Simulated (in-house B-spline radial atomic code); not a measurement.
# No3+: [Rn] 5f13

Level of theory: Dirac-Kohn-Sham PBE0, spherical fractional occupations, Fermi nucleus of rms radius 5.89892 fm; calculated with a radial B-spline atomic code at the basis-set limit.

Z_r = [3n² - l(l+1)]/(2<r>); Z_e = n√(-2ε); the last column is Slater's effective charge. Values are occupation-weighted means over j. An effective charge above Z reflects the relativistic contraction of the inner shells.

| shell | electrons | ε (eV) | <r> (bohr) | Z_r | Z_e | Slater |
| --- | --- | --- | --- | --- | --- | --- |
| 1s | 2 | -149730 | 0.01162 | 129.07 | 104.90 | 101.70 |
| 2s | 2 | -29205 | 0.04784 | 125.42 | 92.66 | 97.85 |
| 2p | 6 | -23974 | 0.04585 | 109.05 | 83.95 | 97.85 |
| 3s | 2 | -7650.2 | 0.1253 | 107.73 | 71.14 | 90.75 |
| 3p | 6 | -6200.9 | 0.1308 | 95.59 | 64.05 | 90.75 |
| 3d | 10 | -4851.7 | 0.1216 | 86.33 | 56.65 | 80.85 |
| 4s | 2 | -2093.7 | 0.27 | 88.89 | 49.62 | 74.25 |
| 4p | 6 | -1612.6 | 0.2927 | 78.59 | 43.55 | 74.25 |
| 4d | 10 | -1113.7 | 0.3056 | 68.72 | 36.19 | 62.85 |
| 4f | 14 | -658.91 | 0.2949 | 61.04 | 27.84 | 51.45 |
| 5s | 2 | -512.24 | 0.5472 | 68.52 | 30.68 | 44.35 |
| 5p | 6 | -354.15 | 0.6167 | 59.19 | 25.51 | 44.35 |
| 5d | 10 | -183.85 | 0.7174 | 48.09 | 18.38 | 30.85 |
| 6s | 2 | -97.089 | 1.2 | 45.00 | 16.03 | 13.20 |
| 6p | 6 | -58.633 | 1.49 | 35.56 | 12.46 | 13.20 |
| 5f | 13 | -38.452 | 1.008 | 31.25 | 8.41 | 19.80 |

The least bound orbital is 5f7/2 at -37.38 eV, while the most diffuse is 6p3/2 (<r> = 1.575 bohr against 1.022 bohr): energy order and size order differ.

Spin-orbit splittings of the orbital energies (j = l + 1/2 above j = l - 1/2 when positive): 2p 6488 eV, 3p 1538 eV, 3d 290.2 eV, 4p 422.4 eV, 4d 74.19 eV, 4f 20.79 eV, 5p 111 eV, 5d 16.45 eV, 6p 18.21 eV, 5f 2.508 eV.

For the 1s electron the small component carries 16.3 % of the norm, the zero-frequency Breit interaction raises the level by 739.5 eV, self-energy by 541.7 eV, and vacuum polarisation lowers it by 159.4 eV.

Caution: exact exchange at fractional occupations of open shells leaves self-interaction of up to several eV.

The run behind this took 2.4 s (wall time) on one thread (processor not recorded).
